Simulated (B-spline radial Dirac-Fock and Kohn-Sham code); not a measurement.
The Kα1 (K-L3) line from Os to Ra

The computed values come from an atomic code on a B-spline grid: Dirac-Fock (average of configuration) total-energy differences with a finite nucleus, the Breit interaction including its frequency dependence, and self-energy and vacuum-polarisation corrections. Free neutral atoms. Correlation energy is missing from these numbers.

```csv
Z,element,energy (eV),wavelength (Å)
76,Os,62995.0,0.19682
77,Ir,64891.6,0.19106
78,Pt,66826.4,0.18553
79,Au,68800.4,0.18021
80,Hg,70814.0,0.17508
81,Tl,72868.6,0.17015
82,Pb,74964.6,0.16539
83,Bi,77103.2,0.16080
84,Po,79284.7,0.15638
85,At,81512.1,0.15211
86,Rn,83780.4,0.14799
87,Fr,86098.9,0.14400
88,Ra,88464.4,0.14015
```

Task: How well does Moseley's law, √E linear in Z, describe these energies?

Result: A straight-line fit gives √(E/eV) = 3.8689·(Z − 11.19). The slope squared is 1.1001 Ry, against 0.7500 Ry for a hydrogen-like ion. The residuals, fit less computed, are Os -122.6, Ir -64.1, Pt -13.8, Au +27.2, Hg +58.6, Tl +78.8, Pb +87.7, Bi +83.9, Po +67.1, At +34.3, Rn -9.4, Fr -73.4, Ra -154.5 eV.
